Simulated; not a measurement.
Polarisability of the francium ion Fr3+, [Hg] 6p4, at imaginary frequency. Method: non-relativistic Kohn-Sham, LDA (Slater exchange, VWN5 correlation), spin-polarised, spherical densities, point nucleus; open shells are filled with parallel spins first (spin-orbit coupling, left out, can overturn this in heavy ions); relativity is left out, which matters for an element this heavy; computed with a radial shooting solver on a logarithmic mesh with Libxc functionals. Response by self-consistent Sternheimer equations with the Hartree and adiabatic LDA kernel.

| w (hartree) | alpha1(iw) (bohr^3) |
|---|---|
| 0.00266 | 12.21 |
| 0.0143 | 12.21 |
| 0.0360 | 12.18 |
| 0.0697 | 12.10 |
| 0.118 | 11.90 |
| 0.186 | 11.47 |
| 0.280 | 10.67 |
| 0.413 | 9.350 |
| 0.605 | 7.515 |
| 0.892 | 5.430 |
| 1.35 | 3.527 |
| 2.12 | 2.076 |
| 3.59 | 1.064 |
| 6.94 | 0.4126 |
| 17.5 | 0.09953 |

Static values: alpha1 = 12.21 bohr^3 (1.810 angstrom^3; uncoupled 21.70). C6 = 92.65, triple-dipole C9 = 798.5 atomic units. One-pole (London) frequency 4 C6 / (3 alpha1^2) = 0.828 hartree, against 1.314 for minus the highest occupied eigenvalue. The dipole shielding factor is 0.966, as the force sum rule N/Z = 0.966 demands.

Timing: the calculation behind this took 1.4 s on one thread (processor not recorded).
